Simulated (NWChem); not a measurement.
```csv
,SMILES,formula,geometry optimised at
A,F[SiH2][SiH2]F,Si2H4F2,PBE-D3(BJ)/def2-SVP
B,[OH][Zr]([OH])([Cl])[Cl],ZrH2O2Cl2,PBE0/def2-SVP
C,[Zn]([CH3])[CH3],C2H6Zn,PBE0/def2-SVP
D,[NH]=[Nb]([F])([F])[F],NbNHF3,PBE0/def2-SVP
```

Rank by dipole moment, lowest first, as NWChem gives it at CAM-B3LYP/def2-SVP; def2 core potentials past Kr. Flexible species stand in one conformer each, which need not be the lowest.

C (0.00 D), D (1.26 D), A (2.06 D), B (4.07 D)
